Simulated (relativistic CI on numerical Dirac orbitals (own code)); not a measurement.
## Sensitivity of the levels of Cn XI to α and to the nuclear radius

Computed by Dirac-Coulomb-Breit CI, KLI orbitals optimised for each configuration, derivatives by finite differences, unscaled Slater integrals, QED left out (own radial code, finite nucleus).

Configuration list (outside the closed core [Xe] 4f14 5d10 5f14 6s2): 6p⁶6d², 6p⁶6d7s, 6p⁶7s², 6p⁶6d6f, 6p⁶6d7p, 6p⁶7s7p, 6p⁵6d³, 6p⁶6f². Levels of other configurations are missing.

With x = (α/α₀)² − 1 an excitation energy changes as ω = ω₀ + qx; K = 2q/ω₀ is the relative enhancement. Terms are leading LS components, so labels can repeat. The field-shift factor is F = δν/δ⟨r²⟩ for the transition from the lowest level.

Lowest level 6p⁶6d² ³F2.

```
       Level  ω₀ (cm⁻¹)  q (cm⁻¹)       K  F (GHz/fm²)
  6p⁶6d² ³P0      22413      2413   0.215         5.81
  6p⁶6d² ³F3      36223     32560     1.8         42.9
  6p⁶6d² ³P2      46753     29950    1.28         60.7
  6p⁶6d² ¹G4      50507     34640    1.37         48.6
  6p⁶6d² ³P1      50718     32460    1.28         45.7
  6p⁶6d² ³F4      82408     62620    1.52         91.1
  6p⁶6d² ³P2      87821     59720    1.36          130
  6p⁶6d² ¹S0     113759     57070       1          132
 6p⁶6d7s ³D1     163345   -284300   -3.48         2330
 6p⁶6d7s ³D2     168380   -277100   -3.29         2280
 6p⁶6d7s ³D3     203249   -252600   -2.49         2380
 6p⁶6d7s ¹D2     215110   -236500    -2.2         2250
6p⁶6d7p ³F°2     277527   -244200   -1.76          640
6p⁶6d7p ³D°1     285428   -233100   -1.63          628
6p⁶6d7p ³P°2     322289   -203900   -1.27          676
6p⁶6d7p ³F°3     324605   -200300   -1.23          669
  6p⁶7s² ¹S0     340629   -561900    -3.3         4610
6p⁶6d7p ³D°2     391145    -35180   -0.18          216
6p⁶6d7p ³P°1     396576    -47680   -0.24          271
6p⁶6d7p ³F°3     397514    -34400  -0.173          217
 6p⁵6d³ ⁵F°2     397702     25220   0.127          162
6p⁶6d7p ³P°0     400607    -55000  -0.275          297
 6p⁵6d³ ⁵D°1     401289     28010    0.14          164
```

At this charge energies of transitions that change n are usually good to better than 1 %, and those within a shell (Δn = 0) to a few per cent. Terms inside the open d or f shell come out 10 to 20 % too wide with unscaled integrals. Levels and lines within the n = 5 or 6 shells can be off by up to 10 % or somewhat more, and those that change n by about 2 %, since core polarisation is missing.
